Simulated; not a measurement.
The numbers below are computed, except where a source is named.
Task: These are the eigenvalues of the occupied orbitals of an atom or ion with whole-number occupations (hartree). Level of theory: Dirac Kohn-Sham, LDA (Slater exchange, Perdew-Wang correlation), spin-unpolarised, spherical densities, point nucleus (a radial shooting solver on a logarithmic mesh with Libxc functionals).

1s1/2: -3518.426
2s1/2: -638.9694
2p1/2: -614.6258
2p3/2: -519.1472
3s1/2: -157.4054
3p1/2: -146.3764
3p3/2: -124.8557
3d3/2: -106.8795
3d5/2: -102.3521
4s1/2: -38.59704
4p1/2: -33.76286
4p3/2: -28.37801
4d3/2: -20.53788
4d5/2: -19.53379
4f5/2: -9.30492
4f7/2: -9.06591
5s1/2: -8.86036
5p1/2: -7.12572
5p3/2: -6.01444
5d3/2: -3.53768
5d5/2: -3.38839
6s1/2: -2.55105

Which element is it, and in what charge state? The configuration may be excited. Open shells, if any, are shared by 2j + 1.

Result: Z = 85, astatine, charge +5: At5+ in [Hg]. The list shows which subshells hold electrons but not how many an open one holds; the 1s level, -3518.4 hartree, gives Z - s = 83.9 by -(Z - s)^2/2, which with screening and relativity narrows Z to a few neighbours, and the depths of the outer levels then fix element, charge and occupations together.

Time and hardware: the calculation behind this took 0.19 s of wall time on one thread (processor not recorded).
